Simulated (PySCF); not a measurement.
# How the method moves the HOMO and LUMO of `C=N[SiH2]OC`

C2H7NOSi.
Geometry (PBE0-D3(BJ)/def2-SVP, Å), atoms numbered from 1 in this order:
```xyz
12
C2H7NOSi angstrom
C      2.3273   -0.7024   -0.8369
N      1.2229   -0.8241   -0.2405
Si     0.3919    0.4531    0.6267
O     -1.1462    0.5838    0.0319
C     -2.0790   -0.4642    0.0215
H      2.9222    0.2370   -0.8821
H      2.7775   -1.5604   -1.3722
H      1.0239    1.7926    0.4380
H      0.3849    0.0515    2.0653
H     -2.9637   -0.1422   -0.5482
H     -1.6703   -1.3728   -0.4533
H     -2.4079   -0.7272    1.0437
```

Basis pcSseg-2 throughout (PySCF), one geometry. The structure is a single PBE0-D3(BJ)/def2-SVP conformer in the gas phase; no vibrational or solvent corrections.

Question: How do the orbital energies, the gap and the dipole change with the method?

Answer: 
```json
{"method": "BLYP", "kind": "GGA", "HOMO (eV)": "-5.74", "LUMO (eV)": "-2.09", "gap (eV)": "3.65", "μ (D)": "0.95", "SCF cycles": "16"}
{"method": "OPBE", "kind": "GGA", "HOMO (eV)": "-5.79", "LUMO (eV)": "-2.11", "gap (eV)": "3.68", "μ (D)": "0.93", "SCF cycles": "16"}
{"method": "PBE", "kind": "GGA", "HOMO (eV)": "-5.83", "LUMO (eV)": "-2.23", "gap (eV)": "3.60", "μ (D)": "0.95", "SCF cycles": "16"}
{"method": "B97-D", "kind": "GGA", "HOMO (eV)": "-5.84", "LUMO (eV)": "-2.11", "gap (eV)": "3.74", "μ (D)": "0.96", "SCF cycles": "16"}
{"method": "LDA", "kind": "LDA", "HOMO (eV)": "-5.93", "LUMO (eV)": "-2.49", "gap (eV)": "3.44", "μ (D)": "0.98", "SCF cycles": "15"}
{"method": "BP86", "kind": "GGA", "HOMO (eV)": "-5.94", "LUMO (eV)": "-2.30", "gap (eV)": "3.63", "μ (D)": "0.96", "SCF cycles": "15"}
{"method": "KT2", "kind": "GGA", "HOMO (eV)": "-5.96", "LUMO (eV)": "-2.16", "gap (eV)": "3.80", "μ (D)": "0.98", "SCF cycles": "16"}
{"method": "KT3", "kind": "GGA", "HOMO (eV)": "-5.98", "LUMO (eV)": "-2.13", "gap (eV)": "3.85", "μ (D)": "0.96", "SCF cycles": "16"}
{"method": "B97-2", "kind": "global hybrid", "HOMO (eV)": "-6.96", "LUMO (eV)": "-1.16", "gap (eV)": "5.80", "μ (D)": "1.06", "SCF cycles": "13"}
{"method": "B3LYP", "kind": "global hybrid", "HOMO (eV)": "-7.01", "LUMO (eV)": "-1.36", "gap (eV)": "5.64", "μ (D)": "1.05", "SCF cycles": "15"}
{"method": "PBE0", "kind": "global hybrid", "HOMO (eV)": "-7.22", "LUMO (eV)": "-1.11", "gap (eV)": "6.10", "μ (D)": "1.07", "SCF cycles": "14"}
{"method": "mPW1PW91", "kind": "global hybrid", "HOMO (eV)": "-7.25", "LUMO (eV)": "-1.12", "gap (eV)": "6.13", "μ (D)": "1.07", "SCF cycles": "14"}
{"method": "BHandHLYP", "kind": "global hybrid", "HOMO (eV)": "-8.56", "LUMO (eV)": "0.09", "gap (eV)": "8.65", "μ (D)": "1.17", "SCF cycles": "13"}
{"method": "CAM-B3LYP", "kind": "range-separated hybrid", "HOMO (eV)": "-8.62", "LUMO (eV)": "0.08", "gap (eV)": "8.70", "μ (D)": "1.11", "SCF cycles": "13"}
{"method": "wB97X-D", "kind": "range-separated hybrid", "HOMO (eV)": "-9.11", "LUMO (eV)": "0.76", "gap (eV)": "9.87", "μ (D)": "1.12", "SCF cycles": "14"}
{"method": "LC-wPBE", "kind": "range-separated hybrid", "HOMO (eV)": "-9.94", "LUMO (eV)": "1.31", "gap (eV)": "11.25", "μ (D)": "1.14", "SCF cycles": "13"}
{"method": "HF", "kind": "Hartree–Fock", "HOMO (eV)": "-10.70", "LUMO (eV)": "2.79", "gap (eV)": "13.48", "μ (D)": "1.34", "SCF cycles": "11"}
```

The HOMO spans 4.96 eV, from BLYP down to HF, and the gap runs from 3.44 eV (LDA) to 13.48 eV (HF). Over the methods BLYP (0 %), OPBE (0 %), PBE (0 %), B97-D (0 %), LDA (0 %), BP86 (0 %), KT2 (0 %), KT3 (0 %), B97-2 (21 %), B3LYP (20 %), PBE0 (25 %), mPW1PW91 (25 %), BHandHLYP (50 %), HF (100 %), a straight line through the gap against the share of exact exchange rises by 0.98 eV for each 10 % (correlation coefficient 0.999). The dipole ranges from 0.93 D (OPBE) to 1.34 D (HF). This basis has no diffuse functions.

The vertical ΔSCF ionisation energy at CAM-B3LYP/def2-SVPD is 9.47 eV; −ε(HOMO) comes closest to it with wB97X-D (9.11 eV).

Run times: 13 timed runs behind this (inputs of 12 atoms) took 14 to 91 s of wall time each (median 34 s), on one thread (processor not recorded). Of these: HF/pcSseg-2 NMR shielding, 14 s; B3LYP/pcSseg-2 NMR shielding, 25 s; BHandHLYP/pcSseg-2 NMR shielding, 33 s; OPBE/pcSseg-2 NMR shielding, 35 s; CAM-B3LYP/pcSseg-2 NMR shielding, 45 s; TDDFT CAM-B3LYP/def2-SVPD, 91 s. Each time covers all that its run computed.
